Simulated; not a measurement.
Calculated with an electronic-structure code (gas phase, PBE0-D4/def2-TZVP geometries, no zero-point term in ΔE). CCSD(T)/CBS adds triple-zeta CCSD(T) − MP2 to the extrapolated MP2 energy (def2 sets, frozen cores). For Se outer-core shells are correlated without core-valence functions, which leaves a few kJ/mol of doubt a bond. Scalar relativity is left out up to krypton. One conformer a species, not always the lowest.

Reaction (formal exchange of groups at the Se–Si bond): `C[Si](F)(Cl)[SeH]` + `NC[SiH3]` → `NC([SiH3])[SeH]` + `C[SiH](F)Cl`

`C[Si](F)(Cl)[SeH]`:

```xyz
9

C    -1.177   -0.255    0.061
Si    0.596    0.070    0.450
F     0.693    1.499    1.147
Cl    1.320   -1.306    1.776
Se    1.990   -0.026   -1.326
H    -1.776   -0.187    0.972
H    -1.549    0.481   -0.655
H    -1.294   -1.250   -0.369
H     1.196    0.975   -2.055
```

`NC[SiH3]`:

Z-matrix (Å, degrees):
```
C
Si 1 1.883
N 1 1.458 2 110.1
H 1 1.102 2 109.4 3 -127.3
H 1 1.095 2 107.0 3 118.1
H 2 1.489 1 110.0 3 174.3
H 2 1.490 1 109.4 3 55.2
H 2 1.485 1 111.0 3 -64.6
H 3 1.012 1 111.3 2 178.1
H 3 1.012 1 110.9 2 -62.8
```

`NC([SiH3])[SeH]`:

Z-matrix (Å, degrees):
```
C
Si 1 1.890
Se 1 1.979 2 110.7
N 1 1.453 2 114.6 3 -119.6
H 1 1.092 2 111.0 3 117.9
H 2 1.486 1 107.9 3 65.1
H 2 1.488 1 112.4 3 -56.1
H 2 1.491 1 108.8 3 -177.1
H 3 1.471 1 96.1 2 31.8
H 4 1.013 1 111.7 2 44.8
H 4 1.012 1 111.1 2 -76.7
```

`C[SiH](F)Cl`:

Cartesian coordinates in Å:
```
C 0.701 0.450 -0.574
Si -0.619 -0.424 0.371
F -0.160 -1.922 0.662
Cl -0.922 0.491 2.175
H 0.879 -0.051 -1.528
H 0.407 1.483 -0.774
H 1.634 0.461 -0.007
H -1.921 -0.488 -0.325
```

```json
{"species": "`C[Si](F)(Cl)[SeH]`", "HF/def2-TZVPP energy (Eh)": "-3288.17142"}
{"species": "`NC[SiH3]`", "HF/def2-TZVPP energy (Eh)": "-385.35952"}
{"species": "`NC([SiH3])[SeH]`", "HF/def2-TZVPP energy (Eh)": "-2785.19404"}
{"species": "`C[SiH](F)Cl`", "HF/def2-TZVPP energy (Eh)": "-888.29444"}
```

Question: Work out ΔE.

Answer: ΔE = (-2785.19404) + (-888.29444) − (-3288.17142) − (-385.35952) = 0.04246 Eh = +26.6 kcal/mol. CCSD(T)/CBS gives +25.6 kcal/mol.

Largest T1 diagnostic among the species: 0.010.

In def2-TZVPP, CCSD(T) changes the Hartree–Fock value by −2.1 kcal/mol (the triples alone add −0.5 kcal/mol) and MP2 changes it by −1.6 kcal/mol. From PBE to PBE0 (25 % exact exchange), in def2-TZVPP and without D4, ΔE moves by +1.1 kcal/mol.

Wall-clock times of runs on species here (8 to 11 atoms): PBE0-D4/def2-TZVPP single point (4 runs), 1.9 to 7.5 s each; PBE0-D4/def2-TZVP relaxation (4 runs), 16 to 57 s each; PBE0-D4/def2-TZVP vibrational analysis (3 runs), 81 s to 5.4 min each; CCSD(T)/def2-TZVPP single point (4 runs), 38 s to 7.1 min each. They ran on 2 to 4 threads of various Arm Neoverse processors (where recorded). Some hosts were shared, and the program was a development build.
